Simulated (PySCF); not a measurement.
Compound: C7H5 (doublet state).
SMILES: `[CH]1c2ccccc21`

Level of theory: PySCF, PBE0-D3(BJ)/def2-SVP geometry optimisation, gas phase.

Take the most abundant isotopes and a rigid rotor. 

(1) What are A, B and C (GHz)?

(2) What kind of rotor is it?

(3) What does the inertial defect say?

(4) Give the coordinates in the principal-axis frame, origin at the centre of mass.

(5) List the rotational levels J(Ka,Kc) to J = 2 (K).

(6) Which types of transition are allowed, and where do some lines up to J = 2 fall?

Results:

(1) Ia = 91.68, Ib = 145.63, Ic = 237.31 u·Å²; 505379 MHz·u·Å²/I gives 5512, 3470 and 2130 MHz, that is A = 5.5125, B = 3.4703, C = 2.1296 GHz.

(2) An asymmetric top. Ray's parameter κ = (2B − A − C)/(A − C) = -0.207; −1 is the prolate and +1 the oblate limit.

(3) Planar: Δ = Ic − Ia − Ib = 0.00 u·Å². For a rigid frame Δ = −2 Σ m c², so it vanishes when all atoms lie in the ab plane; here none is more than 0.01 Å from it.

(4) The sense of each axis is arbitrary; atoms in the order of the calculation.
| atom | mass (u) | a (Å) | b (Å) | c (Å) |
| --- | --- | --- | --- | --- |
| C1 | 12.000 | 2.057 | 0.001 | 0.001 |
| C2 | 12.000 | 0.851 | 0.703 | 0.000 |
| C3 | 12.000 | -0.294 | 1.471 | 0.000 |
| C4 | 12.000 | -1.489 | 0.697 | 0.000 |
| C5 | 12.000 | -1.487 | -0.698 | 0.000 |
| C6 | 12.000 | -0.292 | -1.472 | 0.000 |
| C7 | 12.000 | 0.852 | -0.702 | 0.000 |
| H8 | 1.008 | 3.144 | 0.002 | -0.005 |
| H9 | 1.008 | -0.313 | 2.562 | 0.000 |
| H10 | 1.008 | -2.451 | 1.215 | 0.000 |
| H11 | 1.008 | -2.449 | -1.217 | 0.000 |
| H12 | 1.008 | -0.310 | -2.563 | 0.000 |

(5) Above 0(0,0), as E/k:
J = 1: 1(0,1) 0.269, 1(1,1) 0.367, 1(1,0) 0.431
J = 2: 2(0,2) 0.783, 2(1,2) 0.840, 2(1,1) 1.033, 2(2,1) 1.327, 2(2,0) 1.350
Those of J = 1 are B + C, A + C and A + B.

(6) The dipole components are |μa| = 0.13 D, |μb| = 0.00 D, |μc| = 0.00 D; the symmetry axis of this C2v structure is a, so μb and μc vanish by symmetry and there are no b-type or c-type lines. Some lines, for components of 0.1 D or more:

```csv
type,branch,"J(Ka,Kc)",MHz,lower level (cm⁻¹)
a,Q,"2(2,0) ← 2(2,1)",476,0.922
a,Q,"1(1,0) ← 1(1,1)",1341,0.255
a,Q,"2(1,1) ← 2(1,2)",4022,0.584
a,R,"1(0,1) ← 0(0,0)",5600,0.000
a,R,"2(1,2) ← 1(1,1)",9859,0.255
a,R,"2(0,2) ← 1(0,1)",10724,0.187
a,R,"2(1,1) ← 1(1,0)",12540,0.300
```

For this open shell read J as N, the rotation without spin; fine and hyperfine splittings come on top. Not checked by PBE0-D3(BJ)/def2-SVP frequencies. ⟨S²⟩ = 0.762 (exact for a doublet: 0.75). These are rigid-rotor constants of the computed structure; measured ground-state constants (B0) also hold zero-point vibration.

The run took 47 s of wall time on x86-64 server, one thread, shared host. These figures are those of the optimisation.
